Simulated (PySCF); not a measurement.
A mixed set of molecules.

All values: CAM-B3LYP/def2-SVPD (PySCF) at GFN2-xTB geometries, gas phase, one conformer each. Core orbitals are frozen in the response; Δα² is half the sum of the squared differences of the principal polarisabilities.

Question: Rank by HOMO energy, highest first.
A. `C#C[C@@H]1C[C@H](F)S1` (C5H5FS)
B. `ClC(Cl)C=C1C=CC=C1` (C7H6Cl2)
C. `C=NC#N` (C2H2N2)
D. `PP=C` (CH4P2)
E. `N#C[SiH2]OC1CC1` (C4H7NOSi)
F. `N#C/C=N/[H]` (C2H2N2)

Answer: B (-8.07 eV), D (-8.21 eV), A (-8.49 eV), E (-9.27 eV), C (-9.67 eV), F (-10.36 eV).

Question: Rank by mean static polarisability, highest first.
A. `CO[SiH2]/C=C\C#N` (C4H7NOSi)
B. `[H]/N=C/C#N` (C2H2N2)
C. `C#C[C@@H]1C[C@H](F)S1` (C5H5FS)
D. `P[SiH2]S[SiH]1CC1` (C2H9PSSi2)
E. `C=PP` (CH4P2)
F. `N#C[SiH2]OC1CC1` (C4H7NOSi)

Answer: D (18.10 Å³), A (11.97 Å³), C (11.26 Å³), F (10.85 Å³), E (9.79 Å³), B (5.28 Å³).

All values together:

```tsv
SMILES	formula	μ (D)	HOMO (eV)	LUMO (eV)	α (Å³)	Δα (Å³)	electrons	α per electron (Å³)
C=C[Si@H](S)C(C)(F)F	C4H8F2SSi	0.93	-8.95	0.35	14.20	4.23	80	0.177
C=PP	CH4P2	0.25	-8.21	-0.72	9.79	4.89	40	0.245
P[SiH2]S[SiH]1CC1	C2H9PSSi2	0.93	-7.78	0.69	18.10	4.18	80	0.226
C=NC#N	C2H2N2	4.83	-9.67	-1.40	5.57	5.23	28	0.199
C=C([SiH3])/C=N/C=O	C4H7NOSi	4.57	-8.97	-1.16	13.25	6.82	60	0.221
C#C[C@@H]1S[C@]1(C)F	C5H5FS	2.07	-8.49	0.10	11.52	4.96	60	0.192
CO[SiH2]/C=C\C#N	C4H7NOSi	3.80	-9.60	-0.76	11.97	6.09	60	0.199
C=C([SiH3])OCC#N	C4H7NOSi	4.01	-8.88	0.76	12.33	5.01	60	0.205
[H]/N=C/C#N	C2H2N2	4.25	-10.36	-1.17	5.28	3.93	28	0.189
C#C[C@@H]1C[C@H](F)S1	C5H5FS	2.44	-8.49	0.21	11.26	4.53	60	0.188
N#C[SiH2]OC1CC1	C4H7NOSi	3.28	-9.27	0.15	10.85	2.01	60	0.181
ClC(Cl)C=C1C=CC=C1	C7H6Cl2	1.84	-8.07	-1.45	17.12	11.49	82	0.209
```

Conformers: `[CH2:1]=[CH:2][Si@H:3]([SH:4])[C:5]([CH3:6])([F:7])[F:8]` with C1–C2–Si3–S4 -12°, C2–Si3–S4–H -75°, C2–Si3–C5–C6 -174°; `[CH2:1]=[P:2][PH2:3]` with C1–P2–P3–H 135° and -134°; `[PH2:1][SiH2:2][S:3][SiH:4]1[CH2:5][CH2:6]1` with H–P1–Si2–S3 65° and 158°, P1–Si2–S3–Si4 63°, Si2–S3–Si4–C5 -24°; `[CH2:1]=[C:2]([SiH3:3])/[CH:4]=[N:5]/[CH:6]=[O:7]` with C1–C2–C4–N5 21°, C4–N5–C6–O7 -82°; `[CH3:1][O:2][SiH2:3]/[CH:4]=[CH:5]\[C:6]#[N:7]` with C1–O2–Si3–C4 180°, O2–Si3–C4–C5 180°; `[CH2:1]=[C:2]([SiH3:3])[O:4][CH2:5][C:6]#[N:7]` with C1–C2–O4–C5 0°, C2–O4–C5–C6 180°; `[CH:1]#[C:2][C@@H:3]1[CH2:4][C@H:5]([F:6])[S:7]1` with C2–C3–C4–C5 -128°, C3–C4–C5–F6 128°, C4–C5–S7–C3 -8°, C2–C3–S7–C5 127°; `[N:1]#[C:2][SiH2:3][O:4][CH:5]1[CH2:6][CH2:7]1` with C2–Si3–O4–C5 55°, Si3–O4–C5–C6 -53°; `[Cl:1][CH:2]([Cl:3])[CH:4]=[C:5]1[CH:6]=[CH:7][CH:8]=[CH:9]1` with Cl1–C2–C4–C5 -120°.

Question: How closely does the mean polarisability follow the number of electrons in this set?

Answer: The correlation coefficient is 0.95; α per electron runs from 0.177 to 0.245 Å³.

Cost: 12 timed runs behind this (TDDFT CAM-B3LYP/def2-SVPD; inputs of 6 to 16 atoms) took 4.7 s to 2.2 min of wall time each (median 45 s), on one thread of various Arm Neoverse and Intel Xeon processors (where recorded). Some hosts were shared with other jobs, which can slow a run.
